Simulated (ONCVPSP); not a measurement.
Pseudopotential generation for Hg (Z = 80): ONCV, PBEsol, scalar-relativistic.

* Element: mercury
* Generator: ONCVPSP 4.0.1
* Type: optimised norm-conserving Vanderbilt (ONCV)
* Functional: PBEsol
* Relativity: scalar-relativistic
* Frozen core: [Xe]
* Valence charge: 26
* Reference configuration: 4f14 5d10 6s1 (charge +1)
* Partial waves: 6s: rc 1.70 bohr, ncon 4, nbas 8, qcut 4.5 1/bohr, 1 projector; p scattering state at 0.33 Ha: rc 2.00 bohr, ncon 4, nbas 8, qcut 3.5 1/bohr, 3 projectors, debl 1.6 Ha; 5d: rc 1.90 bohr, ncon 3, nbas 8, qcut 7.8 1/bohr, 1 projector; 4f: rc 0.85 bohr, ncon 4, nbas 8, qcut 19.5 1/bohr, local
* Local potential: the f channel
* Core correction: Teter function, fcfact 2.5, rcfact 1.25

Problem. Does this generation succeed?

Solution. No. ONCVPSP 4.0.1 stopped with "optimize: ERROR ps0norm > uunorm, code will stop": the continuity conditions at rc already need more norm inside rc than the all-electron wave has, so norm conservation cannot be met. It happened in the s channel.

The ONCVPSP run behind this lasted 0.22 s of wall time on one thread (processor not recorded).
